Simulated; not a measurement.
Program: an electronic-structure code. Geometries: PBE0-D4/def2-TZVP. ΔE: electronic, gas phase. CCSD(T)/CBS adds triple-zeta CCSD(T) − MP2 to the extrapolated MP2 energy (def2 sets, frozen cores). Functionals use def2-TZVPP. Elements past krypton have def2 core potentials. For I, In outer-core shells are correlated without core-valence functions, which leaves a few kJ/mol of doubt a bond. Each species was taken in one conformer, which may not be the lowest.

`N#C[O][InH][F]` + `CCI` → `[F][InH][I]` + `CCOC#N`  (formal exchange of groups at the In–O bond)

`N#C[O][InH][F]`:

Cartesian coordinates in Å:
```
N 1.041 0.825 -2.374
C 0.965 0.266 -1.362
O 0.924 -0.364 -0.261
In -0.579 -0.327 1.098
F -1.932 0.845 0.407
H -0.419 -1.244 2.490
```

`CCI`:

```xyz
8

C    -0.607    0.063   -0.554
C     0.612   -0.181    0.298
I     0.458    0.768    2.219
H    -0.482   -0.439   -1.519
H    -0.756    1.127   -0.742
H    -1.509   -0.330   -0.082
H     1.520    0.227   -0.141
H     0.764   -1.235    0.521
```

`[F][InH][I]`:

Z-matrix (Å, degrees):
```
In
F 1 1.945
I 1 2.630 2 110.8
H 1 1.696 2 118.7 3 180.0
```

`CCOC#N`:

```xyz
10

C    -0.697    0.079   -0.884
C     0.598    0.480   -0.234
O     0.486    0.499    1.220
C     0.279   -0.641    1.763
N     0.093   -1.657    2.281
H    -0.575    0.095   -1.969
H    -1.499    0.770   -0.616
H    -0.988   -0.931   -0.590
H     1.417   -0.195   -0.494
H     0.886    1.501   -0.476
```

```tsv
level	ΔE (kJ/mol)
RPA@PBE/def2-TZVPP	-51.4
CCSD(T)/def2-TZVPP	-53.8
```

Problem. What does CCSD(T)/CBS give? (Estimate.)

Solution. The program gave: -54.9 kJ/mol. The listed levels differ from it by 3.5, 1.1 kJ/mol.

Largest T1 diagnostic among the species: 0.017.

From PBE to PBE0 (25 % exact exchange), in def2-TZVPP and without D4, ΔE moves by −8.2 kJ/mol. Leaving LDA and LC-ωPBE aside and taking each functional with its dispersion term where it has one, the values, not all of them listed here, spread over 18.7 kJ/mol, from BHLYP-D4 to BLYP-D4. LDA lies −10.9 kJ/mol from PBE without D4.

CCSD(T)/CBS has its own doubt, a few kJ/mol and more with outer-core shells, so smaller differences from it don't rank the levels.

Wall-clock times of runs on species here (4 to 10 atoms): LC-wPBE/def2-TZVPP single point (3 runs), 1.2 to 3.2 s each; BLYP-D4/def2-TZVPP single point (4 runs), 1 to 2.7 s each; PBE0-D4/def2-TZVPP single point (4 runs), 1.3 to 3.5 s each; PBE0-D4/def2-TZVP relaxation (4 runs), 8.5 to 42 s each; CCSD(T)/def2-TZVPP single point (4 runs), 20 s to 2.7 min each; PBE0-D4/def2-TZVP vibrational analysis (4 runs), 37 s to 2.2 min each. They ran on 2 to 4 threads of various AMD EPYC and Arm Neoverse processors (where recorded). Some hosts were shared, so the times are rough. The program was a development build.
